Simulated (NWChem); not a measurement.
|  | SMILES | formula | geometry optimised at |
|---|---|---|---|
| A | NBO | BNH4O | PBE0/def2-SVP |
| B | CB(O)[AsH2] | CH6AsBO | PBE0/def2-SVP |
| C | F[C@@H]1N=C[SiH2]1 | C2H4FNSi | B3LYP/6-31G* (spherical d) |
| D | [F][Mg][SiH3] | MgSiH3F | B3LYP/6-31G* (spherical d) |

Q: Rank by vertical ionisation energy (ΔSCF), lowest first, as NWChem gives it at M06-2X/6-31G*. Flexible species stand in one conformer each, which need not be the lowest.

A: B (9.05 eV), C (9.45 eV), D (9.73 eV), A (10.50 eV)
